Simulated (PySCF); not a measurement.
A series of related compounds

GIAO PBE0/pcJ-1 with dyall-v2z on the heavy atoms, X2C, PBE0-D3(BJ)/def2-SVP geometries, gas phase, PySCF. M is the heaviest atom of each compound, L the lightest kind of atom bonded to it; the spin change is spin–orbit less spin-free X2C; one conformer each, equivalent atoms averaged; a dash stands where the basis or a missing run makes a value unusable.

Known, with spin–orbit coupling:
```
compound   M  σ(M), ppm  δ(M), ppm (reference)  L  σ(L), ppm  spin change at L, ppm  size of Vzz(M), au
 Ag(CO)H  Ag       3982        350 (Ag(NH3)2+)  H      28.01                  -1.12                2.83
```

Question: Fill in the table for: Ag(CO)Cl; Ag(CO)(SH).

Answer: 
```json
{"compound": "Ag(CO)Cl", "M": "Ag", "σ(M), ppm": "3896", "δ(M), ppm (reference)": "438 (Ag(NH3)2+)", "L": "C", "σ(L), ppm": "5.8", "spin change at L, ppm": "-4.6", "size of Vzz(M), au": "2.40"}
{"compound": "Ag(CO)(SH)", "M": "Ag", "σ(M), ppm": "3774", "δ(M), ppm (reference)": "560 (Ag(NH3)2+)", "L": "C", "σ(L), ppm": "3.7", "spin change at L, ppm": "-6.4", "size of Vzz(M), au": "2.50"}
```

Time and hardware: 6 timed runs behind this (inputs of 4 to 5 atoms) took 15 to 86 s of wall time each (median 38 s), on one thread of various AMD EPYC and Intel Xeon processors. The hosts were shared with other jobs.
